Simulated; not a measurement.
Geometry optimisation, RKS PBE/6-31G.

Input:

```yaml
crystal:
  periodic: [false, false, false]
  atoms:
    - { symbol: C, position_ang: [0.4876, -0.048, 1.3879] }
    - { symbol: C, position_ang: [-0.238, -0.5647, 0.3699] }
    - { symbol: Al, position_ang: [-0.3255, 0.2697, -1.4333] }
    - { symbol: F, position_ang: [-1.1416, -0.5122, -2.7517] }
    - { symbol: F, position_ang: [0.5785, 1.8086, -1.7412] }
    - { symbol: H, position_ang: [0.9777, 0.9454, 1.2376] }
    - { symbol: H, position_ang: [0.4815, -0.4786, 2.3541] }
    - { symbol: H, position_ang: [-0.728, -1.4773, 0.521] }
basis:
  gaussian: { orbitals: "6-31G" }
hamiltonian:
  xc: pbe
relax:
  f_tol: 0.015
  max_steps: 40
```

Command:

```bash
$ dft run input.yaml --threads 1 --pin off --max-ram 2048MiB --backend cpu --events-out ev --progress --plain --runs-dir out
```

Task: Where does it end, and by what steps?

Result: The run converged. Limits of this set-up: no polarisation functions. After 8 steps the energy has fallen by 0.255 eV; F5 moved furthest, 0.10 Å.

| step | energy less start (eV) | largest force component (eV/Å) | accepted |
| --- | --- | --- | --- |
| 0 | 0.0000 | 1.763 | yes |
| 1 | -0.0120 | 1.763 | yes |
| 2 | -0.2119 | 0.500 | yes |
| 3 | -0.2146 | 0.446 | yes |
| 4 | -0.2491 | 0.204 | yes |
| 5 | -0.2529 | 0.101 | yes |
| 6 | -0.2550 | 0.023 | yes |
| 7 | -0.2551 | 0.025 | yes |
| 8 | -0.2552 | 0.011 | yes |

```xyz
8
Properties=species:S:1:pos:R:3
C 0.456 0.002 1.358
C -0.232 -0.577 0.344
Al -0.288 0.242 -1.415
F -1.116 -0.427 -2.759
F 0.523 1.726 -1.710
H 1.005 0.943 1.236
H 0.503 -0.444 2.360
H -0.759 -1.522 0.530
```

Time of the run: 23 s on 1 thread of Arm Neoverse V1, with other jobs on the host, peak memory 0.13 GiB.
